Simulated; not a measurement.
`F[Si](F)(F)[SiH](Cl)Cl` + CH₃OH → `CO[SiH](Cl)Cl` + `F[SiH](F)F`  (cleavage of the Si–Si bond)

Program: an electronic-structure code. Geometries: PBE0-D4/def2-TZVP. ΔE: electronic, gas phase. CBS: MP2 limit from def2 TZ/QZ plus the TZ coupled-cluster correction, frozen cores. This one scheme is used for every species. DFT in def2-TZVPP. One conformer a species, not always the lowest.

`F[Si](F)(F)[SiH](Cl)Cl`:

Cartesian coordinates in Å:
```
F 0.384 -0.939 -2.079
Si 0.015 -1.050 -0.549
F -1.434 -1.660 -0.444
F 1.020 -2.074 0.109
Si 0.127 1.033 0.498
Cl -1.213 2.266 -0.422
Cl -0.366 0.772 2.461
H 1.467 1.652 0.425
```

CH₃OH:

Z-matrix (Å, degrees):
```
C
O 1 1.409
H 1 1.097 2 112.4
H 1 1.090 2 107.0 3 -118.5
H 1 1.097 2 112.4 3 123.0
H 2 0.959 1 108.5 3 -61.6
```

`CO[SiH](Cl)Cl`:

Z-matrix (Å, degrees):
```
C
O 1 1.415
H 1 1.093 2 110.8
H 1 1.093 2 110.9 3 121.5
H 1 1.090 2 107.7 3 -119.3
Si 2 1.613 1 126.6 3 -61.7
Cl 6 2.044 2 110.8 1 59.6
Cl 6 2.044 2 110.8 1 -59.5
H 6 1.467 2 107.9 1 -180.0
```

`F[SiH](F)F`:

Cartesian coordinates in Å:
```
F 1.559 0.010 0.027
Si -0.013 0.035 -0.016
F -0.549 -0.149 1.452
F -0.502 -1.188 -0.876
H -0.494 1.292 -0.586
```

```json
{"level": "revPBE-D4", "ΔE (kcal/mol)": "-26.7"}
{"level": "BLYP-D4", "ΔE (kcal/mol)": "-30.4"}
{"level": "PBE-QIDH", "ΔE (kcal/mol)": "-33.3"}
{"level": "revPBE", "ΔE (kcal/mol)": "-26.5"}
{"level": "r2SCANh", "ΔE (kcal/mol)": "-33.0"}
{"level": "HF/def2-SVP", "ΔE (kcal/mol)": "-36.6"}
{"level": "CCSD/def2-SVP", "ΔE (kcal/mol)": "-34.6"}
{"level": "MP2/def2-TZVPP", "ΔE (kcal/mol)": "-36.5"}
```

(1) What does CCSD(T)/CBS give? (An estimate is asked.)

(2) What do rigid-rotor, harmonic-oscillator terms from PBE0-D4/def2-TZVP frequencies (298.15 K, 1 bar) make of the CCSD(T)/CBS value? (An estimate is asked.)

Largest T1 diagnostic among the species: 0.012.

Results:

(1) The calculation gave: -33.9 kcal/mol. The listed levels differ from it by 7.2, 3.5, 0.6, 7.4, 0.9, -2.7, -0.7, -2.6 kcal/mol.

(2) The program gave: ΔZPE = -0.4 kcal/mol, ΔH = -35.0 kcal/mol, ΔS = -16 J/(mol·K), ΔG = -33.9 kcal/mol. Modes under 50 cm⁻¹ make the entropy rough.

Leaving LDA and LC-ωPBE aside and taking each functional with its dispersion term where it has one, the values, not all of them listed here, spread over 7.9 kcal/mol, from B2PLYP to revPBE-D4. LDA lies −2.5 kcal/mol from PBE without D4. From BLYP to BHLYP (50 % exact exchange), in def2-TZVPP and without D4, ΔE moves by −4.5 kcal/mol.

CCSD(T)/CBS has its own doubt, a few kJ/mol and more with outer-core shells, so smaller differences from it don't rank the levels.

Wall-clock times of runs on species here (5 to 9 atoms): revPBE-D4/def2-TZVPP single point (4 runs), 1.1 to 7 s each on 2 to 4 threads, plus one NVIDIA H100 GPU for one of the runs; CCSD(T)/def2-SVP single point (4 runs), 0.55 to 11 s each on 2 to 4 threads, plus one NVIDIA H100 GPU for one of the runs; LC-wPBE/def2-TZVPP single point, 11 s on one NVIDIA H100 GPU, with 2 threads; PBE0-D4/def2-TZVP vibrational analysis (4 runs), 29 s to 2.3 min each on 2 to 4 threads, plus one NVIDIA H100 GPU for one of the runs. They ran on AMD EPYC 7R13 or Arm Neoverse V1 (where recorded). Some hosts and some GPUs were shared, and the program was a development build.
